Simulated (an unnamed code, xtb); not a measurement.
One start, two levels: [Y(OH)4]−, start shape: tetrahedral.

```xyz
9

Y      0.0233     0.0091     0.0787
O      0.8542     1.7702     1.9325
H      1.0273     1.3920     2.8087
O     -0.3874     1.2868    -2.2509
H     -0.2093     2.2402    -2.2326
O     -2.2713    -1.1322     0.8915
H     -2.8697    -1.4030     0.1779
O      1.8978    -1.8886    -0.2584
H      1.9350    -2.2747    -1.1474
```
Charge -1, spin multiplicity 1.

With GFN2-xTB in xtb 6.7.1 the first stationary point (first-order saddle, 79i cm⁻¹; Cs, probably held by the symmetry of the start) lies 1.70 eV below the start; after following the imaginary mode down by a further 0.034 eV, all Y–O and O–H bonds are intact, with the Y–O–H units bent enough that Y1–H3, Y1–H5, Y1–H7 and Y1–H9 fall within the distance cutoff for a bond, as they already do at the saddle; point group S4.

Q: What does B3LYP (VWN5)-D3(BJ)/def2-TZVPD with def2 ECPs, restricted as run in the unnamed code give from the same start?

A: The same Y(OH)4 framework, with wider Y–O–H angles and no Y–H contact within the cutoff: the first stationary point (first-order saddle, 61i cm⁻¹; Cs, tetrahedral, probably held by the symmetry of the start) lies 4.41 eV below the start; after following the imaginary mode down by a further 0.006 eV, the intended bonds are there, in a shape that is tetrahedral; point group S4.
Bond lengths (Å): Y1–O2 2.137, Y1–O4 2.137, Y1–O6 2.137, Y1–O8 2.137, O2–H3 0.957, O4–H5 0.957, O6–H7 0.957, O8–H9 0.957; angles (°): O2–Y1–O4 108.6, O2–Y1–O6 111.1, O2–Y1–O8 108.7, O4–Y1–O6 108.7, O4–Y1–O8 111.1, O6–Y1–O8 108.7, Y1–O2–H3 139.8, Y1–O4–H5 139.6, Y1–O6–H7 139.7, Y1–O8–H9 139.9.  Bonds are judged by distance (1.2 times the sum of covalent radii, 1.32 for bridging hydrogen, 1.5 where pieces are held stiffly; atoms across a flat four-ring of two O, N, S or halogen bridges, and doubly bridged s-block atoms, are not joined).
